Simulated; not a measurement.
Reactions of C2H7AlSe, SMILES `C[CH2][AlH][SeH]`.

Program: an electronic-structure code. Geometries: PBE0-D4/def2-TZVP. ΔE: electronic, gas phase. CCSD(T)/CBS adds triple-zeta CCSD(T) − MP2 to the extrapolated MP2 energy (def2 sets, frozen cores). This one scheme is used for every species. def2 core potentials past Kr. For Br, Se, Te outer-core shells are correlated without core-valence functions, which leaves a few kJ/mol of doubt a bond. Scalar relativity is left out up to krypton. One conformer a species, not always the lowest.

(1) Order these by ΔE at CCSD(T)/CBS, lowest first. (Best estimate.)
A. `C[CH2][AlH][SeH]` + `C1[SiH2]S1` → `[SeH][SiH]1CS1` + `C[CH2][AlH2]`
B. `C[CH2][AlH][SeH]` + `C#CC[TeH]` → `C#CC[SeH]` + `C[CH2][AlH][TeH]`
C. `C[CH2][AlH][SeH]` + H₂ → `[AlH2][SeH]` + ethane
D. `C[CH2][AlH][SeH]` → `[AlH2][SeH]` + ethylene
E. `C[CH2][AlH][SeH]` + `CCC(C)N` → `[NH2][AlH][SeH]` + `CCC(C)CC`
F. `C[CH2][AlH][SeH]` + CH₃OH → `C[O][AlH][SeH]` + ethane
G. `C[CH2][AlH][SeH]` + HBr → `C[CH2][AlH][Br]` + H₂Se
H. `C[CH2][AlH][SeH]` + NH₃ → `[NH2][AlH][SeH]` + ethane

Largest T1 diagnostic: 0.012, for `C1[SiH2]S1`.

Answers

(1) F (-34.6 kcal/mol), E (-30.7 kcal/mol), H (-24.4 kcal/mol), G (-9.9 kcal/mol), C (-6.6 kcal/mol), B (+4.5 kcal/mol), A (+16.7 kcal/mol), D (+32.9 kcal/mol).

Wall times of runs on species here: PBE0-D4/def2-TZVP vibrational analysis (16 runs), 0.15 s to 4 min each. They ran on 2 to 4 threads of various AMD EPYC, Arm Neoverse and Intel Xeon processors (where recorded). Some shared hosts; development build.
